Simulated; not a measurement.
Values are calculated unless marked as measured or tabulated.
All-electron atom: Fr72+ in [Ne] 3s2 3p3. Code: a radial shooting solver on a logarithmic mesh with Libxc functionals. Model: Dirac Kohn-Sham, relativistic LDA (MacDonald-Vosko exchange, VWN5 correlation), spin-unpolarised, spherical densities, finite nucleus; open shells fill j = l - 1/2 first; Fermi nuclear charge, rms radius 5.6951 fm.

Radial electron density D(r) = 4 pi r^2 rho(r):

```
   r/bohr * D(r) (the largest magnitude, 144, reaches the edge; | marks zero)
 0.000891 |    *
 0.001106 |      *
 0.001362 |         *
  0.00169 |            *
 0.002097 |                *
 0.002603 |                    *
  0.00323 |                          *
 0.004009 |                                *
 0.004976 |                                      *
 0.006127 |                                           *
 0.007604 |                                               *
 0.009437 |                                                *
  0.01171 |                                               *
  0.01454 |                                            *
  0.01804 |                                         *
  0.02239 |                                         *
  0.02757 |                                            *
  0.03421 |                                                  *
  0.04246 |                                                      *
   0.0527 |                                                  *
  0.06541 |                                      *
  0.08118 |                         *
   0.1007 |                  *
    0.124 |                 *
    0.154 |               *
   0.1911 |        *
   0.2371 |  *
   0.2943 |*
   0.3653 *
   0.4533 *
```

D(r) has 2 maxima, at r = 0.00967, 0.0431 bohr, and minima at 0.0208 bohr, inside which lie 2.14 electrons.

The run behind this took 0.05 s of wall time on one thread (processor not recorded).
